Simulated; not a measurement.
**Ligand exchange: C4H8 + C2H5ClZn → C3H5Cl + C3H8Zn**

Species: C4H8 (trans-2-butene) `C/C=C/C`, singlet; C2H5ClZn `C[CH2][Zn][Cl]`, singlet; C3H5Cl `C/C=C/Cl`, singlet; C3H8Zn `C[CH2][Zn][CH3]`, singlet. The partners trade CH3 for Cl: C–CH3 and Zn–Cl bonds give way to C–Cl and Zn–CH3.

Shapes, held fixed at every level: PBE0-D4/def2-TZVP. Programs: an electronic-structure code. Electronic energies: no zero-point or thermal term.

| level | kind | ΔE (kJ/mol) |
| --- | --- | --- |
| HF/def2-TZVPP | Hartree–Fock | +224.4 |
| SPW92/def2-TZVPP | LDA | +170.5 |
| PBE-D4/def2-TZVPP | GGA | +172.1 |
| r2SCAN-D4/def2-TZVPP | meta-GGA | +184.2 |
| r2SCAN0-D4/def2-TZVPP | global hybrid | +192.9 |
| wB97X-V/def2-TZVPP | range-separated hybrid | +187.9 |
| wB97M-V/def2-TZVPP | range-separated hybrid | +185.6 |

wB97M-V/def2-TZVPP gives ΔE = +185.6 kJ/mol; the levels span +170.5 to +224.4. The median of the levels is +185.6. No measured value is set beside it here. Relativity is left out for Zn.

Timing: 31 timed runs behind this (inputs of 9 to 12 atoms) took 0.85 s to 1.7 min of wall time each (median 4.9 s), on 2 to 4 threads of various AMD EPYC, Arm Neoverse and Intel Xeon processors, plus one NVIDIA H100 GPU for one of the runs. The hosts and some GPUs were shared with other jobs. The program was a development build.
